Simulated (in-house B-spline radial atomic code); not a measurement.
**Removing one electron from Rg LXVI (Rg65+)**

Closed shell [Kr] 4d10. Computed with an all-electron radial atomic-structure program (B-spline basis): Koopmans values of Dirac-Hartree-Fock plus a diagonal self-energy, in second order or with its direct term screened (direct RPA, with the hole-particle interaction, or full time-dependent Hartree-Fock), linearised in energy; no-pair Dirac-Coulomb Hamiltonian, finite nucleus. Shifts add to the Koopmans value (the ΔSCF shift is orbital relaxation alone); the final value takes TDHF screening with Breit and QED.

The configuration is carried over from the isoelectronic series.

Command:
```bash
python run_mb.py task.json out
```
Settings (nuclear radius in fm, box in bohr, cutoff in hartree):
```
basis_form          2
Z                   111
core_configuration  [Kr] 4d10
rms_radius          6.05221
mass_number         282
speed_of_light      137.036
box_radius          2.119
lmax                7
intervals           55
virtual_cutoff      49284.0
```

Cost of the run: 30 s on 1 thread of Intel(R) Xeon(R) 6975P-C (shared host).

Energies in eV:

```
subshell  Koopmans  ΔSCF shift  second order  direct RPA  hole-particle   TDHF  Breit + QED    final
   4d5/2   4724.48      -1.673             ?           ?              ?      ?            ?        ?
   4d3/2   4870.95      -1.931         0.369       0.379          0.315  0.326       -5.801  4865.47
```

(1) What does the self-energy do to 4d5/2?

## Answers

(1) It shifts the removal energy by 0.290 eV in second order, 0.371 with direct RPA, 0.307 with the hole-particle term and 0.317 with TDHF screening (quasi-particle weight 0.996); Breit and QED add -4.094 eV. The final value is 4720.71 eV.
